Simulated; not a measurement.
# Molecular dynamics of C₂H₁₃N₃Si₂

input.yaml

```yaml
crystal:
  periodic: [false, false, false]
  atoms:
    - { symbol: Si, position_ang: [-0.034834, 0.046229, -0.066939] }
    - { symbol: Si, position_ang: [0.138503, -0.005642, 2.198839] }
    - { symbol: H, position_ang: [-1.05059, 0.53026, 2.82429] }
    - { symbol: H, position_ang: [0.312957, -1.361009, 2.673915] }
    - { symbol: H, position_ang: [1.269958, 0.766095, 2.661841] }
    - { symbol: "N", position_ang: [1.468891, 0.013901, -1.042799] }
    - { symbol: C, position_ang: [2.329489, -1.186995, -0.792129] }
    - { symbol: H, position_ang: [1.718806, -2.101377, -0.889679] }
    - { symbol: H, position_ang: [3.135989, -1.228937, -1.546227] }
    - { symbol: H, position_ang: [2.812855, -1.199273, 0.210501] }
    - { symbol: C, position_ang: [2.301511, 1.252524, -0.889963] }
    - { symbol: H, position_ang: [3.061815, 1.29034, -1.691262] }
    - { symbol: H, position_ang: [1.638986, 2.129846, -0.978614] }
    - { symbol: H, position_ang: [2.836774, 1.313759, 0.082532] }
    - { symbol: "N", position_ang: [-0.746195, 1.603063, -0.564526] }
    - { symbol: H, position_ang: [-0.965725, 1.539738, -1.592595] }
    - { symbol: H, position_ang: [-1.702392, 1.681589, -0.132085] }
    - { symbol: "N", position_ang: [-1.045505, -1.329429, -0.583732] }
    - { symbol: H, position_ang: [-0.753742, -2.201905, -0.076032] }
    - { symbol: H, position_ang: [-0.831149, -1.552876, -1.588736] }
basis:
  gaussian: { orbitals: STO-3G }
hamiltonian:
  xc: r2scan
md:
  timestep: 0.5
  n_steps: 72
  ensemble: nvt_langevin
  temperature: 300.0
  initial_velocities: maxwell_boltzmann
  seed: 433590
  friction: 0.001
```

Run as:

```bash
$ dft run input.yaml --threads 1 --pin off --max-ram 2048MiB --backend cpu --events-out ev --progress --plain --runs-dir out
```

It starts from a relaxed structure.

Output, in part (one step line in 3, the closing report, with atoms numbered from 0):

```
md step     0: t =     0.00 fs  T =   285.0 K  F+E_penalty+E_count = -22240.62428408 eV  E_kin = 0.736782 eV  (24 SCF iters)
md step     3: t =     1.50 fs  T =   231.6 K  F+E_penalty+E_count = -22240.48678611 eV  E_kin = 0.598635 eV  (25 SCF iters)
md step     6: t =     3.00 fs  T =   183.1 K  F+E_penalty+E_count = -22240.36397783 eV  E_kin = 0.473361 eV  (24 SCF iters)
md step     9: t =     4.50 fs  T =   191.5 K  F+E_penalty+E_count = -22240.38423254 eV  E_kin = 0.494969 eV  (25 SCF iters)
md step    12: t =     6.00 fs  T =   155.9 K  F+E_penalty+E_count = -22240.29986392 eV  E_kin = 0.403128 eV  (24 SCF iters)
md step    15: t =     7.50 fs  T =   133.8 K  F+E_penalty+E_count = -22240.24082951 eV  E_kin = 0.345959 eV  (20 SCF iters)
md step    18: t =     9.00 fs  T =   181.9 K  F+E_penalty+E_count = -22240.35910988 eV  E_kin = 0.470278 eV  (25 SCF iters)
md step    21: t =    10.50 fs  T =   193.5 K  F+E_penalty+E_count = -22240.38473529 eV  E_kin = 0.500331 eV  (25 SCF iters)
md step    24: t =    12.00 fs  T =   163.3 K  F+E_penalty+E_count = -22240.29990227 eV  E_kin = 0.422145 eV  (25 SCF iters)
md step    27: t =    13.50 fs  T =   179.7 K  F+E_penalty+E_count = -22240.33679646 eV  E_kin = 0.464640 eV  (25 SCF iters)
md step    30: t =    15.00 fs  T =   185.2 K  F+E_penalty+E_count = -22240.33321901 eV  E_kin = 0.478859 eV  (25 SCF iters)
md step    33: t =    16.50 fs  T =   148.6 K  F+E_penalty+E_count = -22240.25014135 eV  E_kin = 0.384080 eV  (21 SCF iters)
md step    36: t =    18.00 fs  T =   155.8 K  F+E_penalty+E_count = -22240.27373705 eV  E_kin = 0.402780 eV  (25 SCF iters)
md step    39: t =    19.50 fs  T =   168.0 K  F+E_penalty+E_count = -22240.31139806 eV  E_kin = 0.434272 eV  (24 SCF iters)
md step    42: t =    21.00 fs  T =   127.0 K  F+E_penalty+E_count = -22240.20168580 eV  E_kin = 0.328245 eV  (25 SCF iters)
md step    45: t =    22.50 fs  T =   105.4 K  F+E_penalty+E_count = -22240.15205129 eV  E_kin = 0.272470 eV  (20 SCF iters)
md step    48: t =    24.00 fs  T =   131.8 K  F+E_penalty+E_count = -22240.22750032 eV  E_kin = 0.340639 eV  (25 SCF iters)
md step    51: t =    25.50 fs  T =   137.6 K  F+E_penalty+E_count = -22240.24793709 eV  E_kin = 0.355797 eV  (26 SCF iters)
md step    54: t =    27.00 fs  T =   140.8 K  F+E_penalty+E_count = -22240.24990744 eV  E_kin = 0.364120 eV  (26 SCF iters)
md step    57: t =    28.50 fs  T =   165.3 K  F+E_penalty+E_count = -22240.32319157 eV  E_kin = 0.427347 eV  (26 SCF iters)
md step    60: t =    30.00 fs  T =   168.8 K  F+E_penalty+E_count = -22240.34206254 eV  E_kin = 0.436403 eV  (26 SCF iters)
md step    63: t =    31.50 fs  T =   136.1 K  F+E_penalty+E_count = -22240.26306551 eV  E_kin = 0.351839 eV  (26 SCF iters)
md step    66: t =    33.00 fs  T =   141.0 K  F+E_penalty+E_count = -22240.26498176 eV  E_kin = 0.364385 eV  (27 SCF iters)
md step    69: t =    34.50 fs  T =   145.4 K  F+E_penalty+E_count = -22240.27978790 eV  E_kin = 0.375760 eV  (27 SCF iters)
md step    72: t =    36.00 fs  T =   129.0 K  F+E_penalty+E_count = -22240.22910399 eV  E_kin = 0.333507 eV  (26 SCF iters)
Total energy: -22240.22911275 eV, -817.3133449248 hartree
Atom 0 at     0.012306     0.031921    -0.075473 Å, force     0.000731     0.910178     0.741680 eV/Å
Atom 1 at     0.043893    -0.030527     2.218941 Å, force    -0.201345    -0.050089    -0.815781 eV/Å
Atom 2 at    -0.927630     0.884056     2.779858 Å, force    -0.108901    -0.158286    -0.045300 eV/Å
Atom 3 at    -0.230047    -1.389305     2.642289 Å, force     0.032602     0.137703     0.176486 eV/Å
Atom 4 at     1.306945     0.392365     2.712359 Å, force     0.649226     0.017844     0.369620 eV/Å
Atom 5 at     1.539121    -0.024627    -1.090910 Å, force    -0.183208    -1.197007     0.194048 eV/Å
Atom 6 at     2.434813    -1.220371    -0.833310 Å, force    -0.100549    -0.344705     1.988989 eV/Å
Atom 7 at     1.983741    -2.228876    -0.923627 Å, force    -0.694164     0.484545    -0.287551 eV/Å
Atom 8 at     3.262779    -1.206532    -1.533399 Å, force     0.707900     0.215493    -0.438305 eV/Å
Atom 9 at     2.858894    -1.211410     0.226435 Å, force    -0.077487     0.114076    -1.031204 eV/Å
Atom 10 at     2.411771     1.183253    -0.904773 Å, force     0.480029     0.396108    -2.193330 eV/Å
Atom 11 at     3.236112     1.200655    -1.711739 Å, force    -1.264869    -0.178180     1.050158 eV/Å
Atom 12 at     1.752127     2.050887    -1.082542 Å, force     0.229566     0.203616     0.314774 eV/Å
Atom 13 at     2.937040     1.272974     0.050241 Å, force     0.030395    -0.025419     0.766411 eV/Å
Atom 14 at    -0.614599     1.657986    -0.586097 Å, force     0.483343    -0.561248    -0.429683 eV/Å
Atom 15 at    -0.736935     1.498309    -1.629417 Å, force    -0.106688     0.403170     0.041810 eV/Å
Atom 16 at    -1.619141     1.714763    -0.271358 Å, force    -0.120836    -0.127540     0.111572 eV/Å
Atom 17 at    -1.272054    -1.134478    -0.442143 Å, force     0.351910    -0.536210    -0.006930 eV/Å
Atom 18 at    -1.045231    -2.112205    -0.087908 Å, force    -0.084476     0.565483    -0.331990 eV/Å
Atom 19 at    -1.380945    -1.242970    -1.478738 Å, force    -0.023177    -0.269532    -0.175473 eV/Å
Dipole moment:     0.050878    -0.403692    -0.056896 e Å
```

The run went to its last step. The mean temperature of the second half is 52 % below the set value. A run of 0.036 ps of so small a system gives no equilibrium averages. Limits of this set-up: minimal basis.

The same pairs are bonded in the first frame and the last. Pairs count as bonded within 1.25 times the sum of covalent radii (0.12 Å more for H–H).

Last frame:

```xyz
20
Properties=species:S:1:pos:R:3
Si 0.012 0.032 -0.075
Si 0.044 -0.030 2.219
H -0.928 0.884 2.780
H -0.230 -1.389 2.642
H 1.307 0.392 2.712
N 1.539 -0.025 -1.091
C 2.435 -1.220 -0.833
H 1.984 -2.229 -0.924
H 3.263 -1.206 -1.533
H 2.859 -1.211 0.226
C 2.412 1.183 -0.905
H 3.236 1.201 -1.712
H 1.752 2.051 -1.083
H 2.937 1.273 0.050
N -0.615 1.658 -0.586
H -0.737 1.498 -1.629
H -1.619 1.715 -0.271
N -1.272 -1.135 -0.442
H -1.045 -2.112 -0.088
H -1.381 -1.243 -1.479
```

Time of the run: 10 min on 1 thread of Arm Neoverse V2, on a shared host, peak memory 0.15 GiB.
